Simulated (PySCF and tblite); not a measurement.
The numbers below are computed, except where a source is named.
C₇H₈FN, numbered as in [NH2:1][CH2:2][c:3]1[cH:4][cH:5][cH:6][c:7]([F:8])[cH:9]1.

Geometries PBE0-D3(BJ)/def2-SVP; weights from PBE0-D3(BJ)/def2-SVPD (IEF-PCM, chloroform) energies and GFN2-xTB thermal corrections, with symmetry numbers and mirror pairs. Conformers within 3 kcal/mol (GFN2-xTB free energy) were kept, 8 at most. Programs: PySCF with density fitting and tblite.

Rotational constants are equilibrium values for the commonest isotopes; dipoles come from the energy level named and are polarised by its solvent model.

Torsions listed: H1–N1–C2–C3, N1–C2–C3–C4. Of a mirror pair one member is shown.

| conformer | shape | symmetry |
| --- | --- | --- |
| 1 | -171°, -156° | C1 (pair) |
| 2 | -69°, -28° | C1 (pair) |
| 3 | -58°, -88° | C1 (pair) |

Problem. Give the rotational constants and dipole components.

Solution. 
```csv
conformer,A (MHz),B (MHz),C (MHz),abs μa (D),abs μb (D),abs μc (D),κ,Ic−Ia−Ib (u Å²)
1,2725,1235,865,2.70,2.18,0.65,-0.60,-10.3
2,3526,1059,831,2.37,0.55,0.51,-0.83,-12.1
3,2966,1133,875,0.08,1.58,0.40,-0.75,-38.9
```

The calculation behind this (17 atoms in its input) took 5.6 min of wall time on one thread of Arm Neoverse V1. The host was shared with other jobs.
